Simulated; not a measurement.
Caution: the restricted solution is unstable towards spin-unrestricted or complex orbitals, so a lower solution exists and this singlet may not be the ground state.  The multiplicity was assumed; other spin states weren't computed.

## FeB9- wheel (charge -1, multiplicity 1)

All values below come from an electronic-structure code with PBE0-D3(BJ)/def2-SVPD // PBE-D3(BJ)/def2-SVP.

HOMO: -2.66 eV
fall of the energy when the singlet is solved spin-unrestricted: 0.260 eV
<S²> of the broken-symmetry singlet: 1.06
total energy: -1486.3624 Ha

Bonded distances (Å): Fe1–B2 2.203, Fe1–B3 2.191, Fe1–B4 2.201, Fe1–B5 2.192, Fe1–B6 2.203, Fe1–B7 2.199, Fe1–B8 2.204, Fe1–B9 2.204, Fe1–B10 2.199, B2–B3 1.542, B2–B10 1.547, B3–B4 1.545, B4–B5 1.545, B5–B6 1.542, B6–B7 1.547, B7–B8 1.540, B8–B9 1.548, B9–B10 1.540. Bond angles (°): B2–Fe1–B3 41.1, B2–Fe1–B4 80.3, B2–Fe1–B5 120.0, B2–Fe1–B6 160.6, B2–Fe1–B7 156.3, B2–Fe1–B8 118.3, B2–Fe1–B9 80.8, B2–Fe1–B10 41.2, B3–Fe1–B4 41.2, B3–Fe1–B5 82.4, B3–Fe1–B6 120.1, B3–Fe1–B7 149.6, B3–Fe1–B8 152.2, B3–Fe1–B9 121.6, B3–Fe1–B10 82.1, B4–Fe1–B5 41.2, B4–Fe1–B6 80.3, B4–Fe1–B7 118.8, B4–Fe1–B8 159.4, B4–Fe1–B9 159.5, B4–Fe1–B10 118.8, B5–Fe1–B6 41.1, B5–Fe1–B7 82.1, B5–Fe1–B8 121.6, B5–Fe1–B9 152.3, B5–Fe1–B10 149.5, B6–Fe1–B7 41.1, B6–Fe1–B8 80.8, B6–Fe1–B9 118.3, B6–Fe1–B10 156.2, B7–Fe1–B8 40.9, B7–Fe1–B9 81.5, B7–Fe1–B10 122.4, B8–Fe1–B9 41.1, B8–Fe1–B10 81.6, B9–Fe1–B10 40.9, Fe1–B2–B3 69.1, Fe1–B2–B10 69.3, B3–B2–B10 138.0, Fe1–B3–B2 69.9, Fe1–B3–B4 69.7, B2–B3–B4 133.8, Fe1–B4–B3 69.1, Fe1–B4–B5 69.1, B3–B4–B5 138.2, Fe1–B5–B4 69.7, Fe1–B5–B6 69.9, B4–B5–B6 133.8, Fe1–B6–B5 69.1, Fe1–B6–B7 69.3, B5–B6–B7 138.0, Fe1–B7–B6 69.6, Fe1–B7–B8 69.7, B6–B7–B8 135.6, Fe1–B8–B7 69.3, Fe1–B8–B9 69.5, B7–B8–B9 137.2, Fe1–B9–B8 69.4, Fe1–B9–B10 69.3, B8–B9–B10 137.3, Fe1–B10–B2 69.6, Fe1–B10–B9 69.7, B2–B10–B9 135.5.
Charge -1, spin multiplicity 1.
